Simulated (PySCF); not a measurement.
# Working out the ionisation energy of Fm

Fm [Rn] 5f12 7s2 (high-spin determinant) → Fm⁺ [Rn] 5f12 7s1 (high-spin determinant). Computed with PySCF 2.14 in cc-pVDZ-X2C, with scalar relativity by spin-free X2C-1e. Frozen: [Xe] 4f14 5d10. Energies in hartree (1 hartree = 27.21139 eV):

| part | Fm (lower) | Fm⁺ (upper) |
| --- | --- | --- |
| UHF | -34718.152416 | -34717.959577 |
| CCSD correlation | -0.769453 | -0.735637 |
| (T) | -0.025252 | -0.021472 |

What does Hartree-Fock give?

(-34717.959577) − (-34718.152416) = 0.192839 hartree = 5.247 eV.

What do CCSD and CCSD(T) give?

The CCSD correlation energies differ by 0.033816 hartree = 0.920 eV and the triples by 0.003780 hartree = 0.103 eV, so CCSD gives 6.167 eV and CCSD(T) 6.270 eV.

A first-order spin-orbit estimate adds 0.000 eV to CCSD(T) (valence), giving 6.270 eV against 6.5 ± 0.07 eV (semi-empirical (NIST evaluation); NIST Atomic Spectra Database, ionization energies).

One determinant can mix LS terms or lose the atom's symmetry, so its energy needn't be that of a pure term.

A double-zeta basis recovers only part of the correlation energy.

What remains against the reference includes basis incompleteness, the frozen core and higher excitations.
